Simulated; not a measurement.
The numbers below are computed, except where a source is named.
Cd4+, 44 electrons, occupied as [Kr] 4d8.

Code: a radial shooting solver on a logarithmic mesh with Libxc functionals. Model: scalar-relativistic Kohn-Sham, LDA (Slater exchange, Perdew-Wang correlation), spin-polarised, spherical densities, finite nucleus; open shells are filled with parallel spins first (spin-orbit coupling, left out, can overturn this in heavy ions); Fermi nuclear charge, rms radius 4.6087 fm.

Energy parts (hartree):
part                        energy
total                  -5585.11631
kinetic                 5810.17624
electron-nucleus      -13421.23967
Hartree                 2173.39832
exchange-correlation    -147.45121

Orbitals (lengths in bohr, moments of r in powers of bohr):
| orbital | occ. | eigenvalue (hartree) | <r^4> |
|---|---|---|---|
| 1s up | 1 | -975.5984 | 4.078e-06 |
| 1s down | 1 | -975.5980 | 4.078e-06 |
| 2s up | 1 | -146.6207 | 0.0007197 |
| 2s down | 1 | -146.6036 | 0.0007196 |
| 2p up | 3 | -131.8591 | 0.0005156 |
| 2p down | 3 | -131.8455 | 0.0005156 |
| 3s up | 1 | -28.95783 | 0.03323 |
| 3s down | 1 | -28.94599 | 0.03319 |
| 3p up | 3 | -24.11552 | 0.03535 |
| 3p down | 3 | -24.10271 | 0.03529 |
| 3d up | 5 | -16.51489 | 0.03318 |
| 3d down | 5 | -16.49800 | 0.03310 |
| 4s up | 1 | -5.88669 | 1.094 |
| 4s down | 1 | -5.82630 | 1.095 |
| 4p up | 3 | -4.44044 | 1.586 |
| 4p down | 3 | -4.37953 | 1.593 |
| 4d up | 5 | -2.33218 | 4.125 |
| 4d down | 3 | -2.27431 | 4.247 |
| 4f up | 0 | -0.67035 | 143.1 |
| 4f down | 0 | -0.65116 | 167.5 |
| 5s up | 0 | -1.64622 | 34.61 |
| 5s down | 0 | -1.61921 | 35.91 |
| 5p up | 0 | -1.29524 | 58.87 |
| 5p down | 0 | -1.27490 | 61.44 |
| 5d up | 0 | -0.81980 | 186.9 |
| 5d down | 0 | -0.80957 | 196.0 |

The highest occupied level is 4d down at -61.887 eV. Spin moment in Bohr magnetons: 2. The spin density at the nucleus is -1.6588 e/bohr^3 (1s -0.1142, 2s -0.7879, 3s -0.0641, 4s -0.6926). The density falls to 0.001 e/bohr^3 at r = 2.85 bohr. Summed over all electrons, <r^2> = 22.92 bohr^2, which gives a Langevin (diamagnetic) susceptibility term of -18.2 x 10^-6 cm^3/mol. For comparison, the ionisation energy in NIST's Atomic Spectra Database is 68 eV (theoretical). In exact Kohn-Sham theory the highest level is minus the ionisation energy, but local and semilocal functionals leave it too shallow, through self-interaction and a potential that decays too fast; potentials with the right tail come closer. The electron density at the nucleus is 1.63e+05 e/bohr^3 (large components only).

Cost: the calculation behind this took 0.21 s (wall time) on one thread (processor not recorded).
